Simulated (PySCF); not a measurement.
# Two-component Hartree-Fock for Fm⁸⁷⁺ (fermium, charge +87)

Start: [Ne] 3s2 3p1; 3p3/2 filled at m_j = +3/2. Calculated with PySCF 2.14 in an even-tempered Gaussian basis (17 s from 39 bohr⁻², ratio 2.4; 15 p from 51 bohr⁻², ratio 2.4; 4 d from 160 bohr⁻², ratio 2.6; 4 f from 250 bohr⁻², ratio 2.6): generalised Hartree-Fock with the X2C-1e Hamiltonian and a Gaussian nucleus; one run each with spin-orbit coupling (SO) screened by Boettger's factors, then bare. This is a chosen level, not necessarily the ground level.

```json
{"spinor shell": "1s1/2", "electrons": "2", "ε, screened SO (eV)": "-151937.6", "ε, bare SO (eV)": "-151932.8", "weight of nominal j (bare SO)": "1.000", "rms radius, bare SO (bohr)": "0.0133"}
{"spinor shell": "2s1/2", "electrons": "2", "ε, screened SO (eV)": "-36442.2", "ε, bare SO (eV)": "-36441.1", "weight of nominal j (bare SO)": "1.000", "rms radius, bare SO (bohr)": "0.0536"}
{"spinor shell": "2p1/2", "electrons": "2", "ε, screened SO (eV)": "-35605.2", "ε, bare SO (eV)": "-35736.6", "weight of nominal j (bare SO)": "1.000", "rms radius, bare SO (bohr)": "0.0443"}
{"spinor shell": "2p3/2", "electrons": "4", "ε, screened SO (eV)": "-29633.2", "ε, bare SO (eV)": "-29606.1", "weight of nominal j (bare SO)": "1.000", "rms radius, bare SO (bohr)": "0.0547"}
{"spinor shell": "3s1/2", "electrons": "2", "ε, screened SO (eV)": "-14687.3", "ε, bare SO (eV)": "-14687.2", "weight of nominal j (bare SO)": "1.000", "rms radius, bare SO (bohr)": "0.130"}
{"spinor shell": "3p3/2", "electrons": "1", "ε, screened SO (eV)": "-12786.0", "ε, bare SO (eV)": "-12778.3", "weight of nominal j (bare SO)": "1.000", "rms radius, bare SO (bohr)": "0.139"}
```

```json
{"quantity": "E (hartree)", "screened SO": "-23714.52075", "bare SO": "-23720.06716"}
{"quantity": "M_J", "screened SO": "3/2", "bare SO": "3/2"}
{"quantity": "⟨J²⟩", "screened SO": "3.750", "bare SO": "3.750"}
{"quantity": "⟨L²⟩", "screened SO": "2.135", "bare SO": "2.142"}
{"quantity": "⟨S²⟩", "screened SO": "0.885", "bare SO": "0.892"}
```

Each row is a mean over spinors that exchange with the open shell spreads, by up to 41.511 eV (3s1/2).

Breit and QED terms are absent; they matter most for the inner s and p1/2 levels.

Densities and radii are taken from the X2C orbitals without a picture-change correction, which distorts them close to the nucleus.
